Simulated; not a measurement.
Db13+, configuration [Rn] 5f5.5 7p0.5 (fractional occupations, a model configuration). Calculated with a radial shooting solver on a logarithmic mesh with Libxc functionals: scalar-relativistic Kohn-Sham, r2SCAN, spin-polarised, spherical densities, finite nucleus; open shells are filled with parallel spins first (spin-orbit coupling, left out, can overturn this in heavy ions); meta-GGA in the generalised Kohn-Sham scheme; Fermi nuclear charge, rms radius 5.96 fm (estimated from 0.836 A^(1/3) + 0.57 fm).

Normalised radial functions P(r) = r R(r), r in bohr:

r	6p up
0.001845	0.0137
0.002501	0.0217
0.003362	0.0337
0.004557	0.0522
0.006127	0.0784
0.008303	0.1156
0.01125	0.1631
0.01513	0.2138
0.0205	0.2542
0.02757	0.2529
0.03736	0.1703
0.05063	-0.0147
0.06808	-0.2405
0.09226	-0.3529
0.124	-0.1653
0.1681	0.2710
0.2278	0.4805
0.3063	0.0625
0.4151	-0.5979
0.5582	-0.5286
0.7564	0.4088
1.017	1.1292
1.378	0.9469
1.868	0.3663
2.511	0.0657
3.404	0.0040
4.576	0.0001
6.202	0.0000

6p up: eigenvalue -250.87 eV, 4 radial nodes at r = 0.0496, 0.140, 0.315, 0.673 bohr, <r> = 1.14 bohr, 90 % of the charge inside 1.59 bohr.

The calculation behind this needed 0.35 s on one thread (processor not recorded).
